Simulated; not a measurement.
Species: Th. Configuration: [Rn] 6d2 7s2. Calculated with a radial shooting solver on a logarithmic mesh with Libxc functionals: Dirac Kohn-Sham, PBE, spin-unpolarised, spherical densities, finite nucleus; open shells are shared between the two j in proportion to 2j + 1; Fermi nuclear charge, rms radius 5.7848 fm.

Normalised radial functions P(r) = r R(r) (large component), r in bohr:

r           6p1/2    7p3/2
0.001087   0.0100   0.0003
0.0018     0.0163   0.0009
0.002979   0.0273   0.0021
0.004892   0.0463   0.0050
0.008097   0.0786   0.0110
0.0133     0.1244   0.0219
0.02201    0.1657   0.0363
0.03614    0.1360   0.0407
0.05983   -0.0459   0.0078
0.09904   -0.2329  -0.0513
0.1626     0.0132  -0.0225
0.2692     0.3233   0.0798
0.4421    -0.2557  -0.0258
0.7318    -0.3115  -0.1044
1.202      0.7119   0.1401
1.989      0.7529   0.1195
3.293      0.1829  -0.2743
5.407      0.0105  -0.4464
8.951      0.0001  -0.2526
14.7       0.0000  -0.0524

6p1/2: eigenvalue -29.143 eV, 4 radial nodes at r = 0.0543, 0.160, 0.375, 0.859 bohr, <r> = 1.72 bohr, 90 % of the charge inside 2.47 bohr. 7p3/2 (empty): eigenvalue -1.119 eV, 5 radial nodes at r = 0.0640, 0.180, 0.414, 0.932, 2.36 bohr, <r> = 6.22 bohr, 90 % of the charge inside 9.33 bohr.

The calculation behind this took 0.28 s of wall time on one thread (processor not recorded).
